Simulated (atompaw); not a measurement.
**Cutoff test, Pd (Z = 46), PAW (atompaw)**

Pd, PAW, made with atompaw 4.2.0.5 (LDA (PW92), scalar-relativistic). Core [Kr], reference 4d10 5s0 5p0. Waves: 5s (bound, empty); 5s channel at 0.46 Ry; 5p (bound, empty); 5p channel at 2.25 Ry; 4d (bound); 4d channel at 1.5 Ry. Local part: ultrasoft scheme with l = 3 at -0.5 Ry, radius 1.95 bohr. Core correction: smooth core density matched at 2.05 bohr. Augmentation charge: sinc compensation charge, radius 2.15 bohr; PAW radius 3.00 bohr; waves and projectors: bloechl.

The pseudo-atom Hamiltonian at the reference potential is diagonalised in spherical Bessel functions j_l(qr) that vanish at 20 bohr, with q² up to the cutoff. All-electron valence levels (Ry): 5s -0.2654, 5p -0.0262, 4d -0.3167.

Q: How do the lowest levels (Ry) of each channel move with the cutoff, and are there ghosts?

A:

| cutoff (Ry) | s #1 | s #2 | p #1 | p #2 | d #1 | d #2 | f #1 | Σ f·Δε (mRy) |
| --- | --- | --- | --- | --- | --- | --- | --- | --- |
| 8 | -0.2646 | 0.0234 | -0.0243 | 0.0651 | -0.0553 | 0.0735 | 0.1149 | 2613.7 |
| 10 | -0.2651 | 0.0233 | -0.0248 | 0.0649 | -0.1302 | 0.0719 | 0.1149 | 1864.8 |
| 12 | -0.2654 | 0.0233 | -0.0253 | 0.0647 | -0.1914 | 0.0712 | 0.1149 | 1252.6 |
| 18 | -0.2655 | 0.0231 | -0.0258 | 0.0646 | -0.2834 | 0.0705 | 0.1149 | 332.5 |
| 21 | -0.2656 | -0.0814 | -0.0258 | 0.0646 | -0.3000 | 0.0704 | 0.1149 | 166.9 |
| 25 | -0.4320 | -0.2652 | -0.0258 | 0.0646 | -0.3090 | 0.0704 | 0.1149 | 76.4 |
| 30 | -0.7039 | -0.2654 | -0.0258 | 0.0646 | -0.3146 | 0.0703 | 0.1149 | 20.4 |
| 35 | -0.7890 | -0.2654 | -0.0258 | 0.0646 | -0.3162 | 0.0703 | 0.1149 | 4.9 |
| 45 | -0.8134 | -0.2654 | -0.0258 | 0.0646 | -0.3166 | 0.0703 | 0.1149 | 0.6 |
| 50 | -0.8154 | -0.2654 | -0.0258 | 0.0646 | -0.3167 | 0.0703 | 0.1149 | 0.2 |
| 55 | -0.8158 | -0.2654 | -0.0258 | 0.0646 | -0.3167 | 0.0703 | 0.1149 | 0.1 |
| 400 | -0.8160 | -0.2654 | -0.0258 | 0.0646 | -0.3167 | 0.0703 | 0.1149 | 0.0 |

Result: ghost state, extra bound levels that the all-electron valence spectrum of the same l lacks: s at -11.1 eV (a true bound ghost makes a file unfit for plane-wave use); 10 mRy is reached at 35 Ry and 1 mRy at 45 Ry.

The atompaw run behind this took 3.5 s (wall time) on one thread (processor not recorded).
